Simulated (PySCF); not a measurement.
CH6OSiZn (SMILES [CH3][Zn][O][SiH3]), singlet, geometry from GFN2-xTB (such geometries of metal compounds can be far from the true shape); PBE0/6-31G (PySCF).

A correct input:

Input for PySCF:
```python
from pyscf import gto, scf, dft

mol = gto.M(
    atom='''
Zn   -0.47397957    0.37287745    0.57563987
C    -1.60216853    1.26041827    1.94580557
H    -1.88637348    0.56240259    2.72350905
H    -2.50816827    1.65566543    1.50335194
H    -1.07093413    2.08159555    2.41086357
O     0.52148752   -0.41025172   -0.63333745
Si    1.43214105   -1.12665847   -1.73931018
H     0.55351751   -1.91175758   -2.61619031
H     2.39105178   -1.99787306   -1.04738963
H     2.13143000   -0.08363357   -2.50113214
''',
    basis='6-31g',
    verbose=3,
)

mf = dft.RKS(mol)
mf.xc = 'pbe0'
mf.kernel()
```

It converges to -2184.94548 Eh.

Edit:
```diff
 mf = dft.RKS(mol)
-mf.xc = 'pbe0'
+mf.xc = '25*HF + 0.75*PBE, PBE'
 mf.kernel()
```

Predict the outcome of the edited job.

Exact exchange was typed in per cent. The run ends without an error, but with the wrong result: -5099.56302 Eh against -2184.94548 Eh for the correct input (-2914.62 Eh). Signs: functional in use 25*HF + 0.75*PBE, PBE in place of pbe0.

Edit:
```diff
 mf = dft.RKS(mol)
-mf.xc = 'pbe0'
+mf.xc = '0.25*HF + PBE, PBE'
 mf.kernel()
```

What does the program do after this edit?

The exchange weights add up to more than one. The run ends without an error, but with the wrong result: -2211.36689 Eh against -2184.94548 Eh for the correct input (-26.42 Eh). Signs: functional in use 0.25*HF + PBE, PBE in place of pbe0.
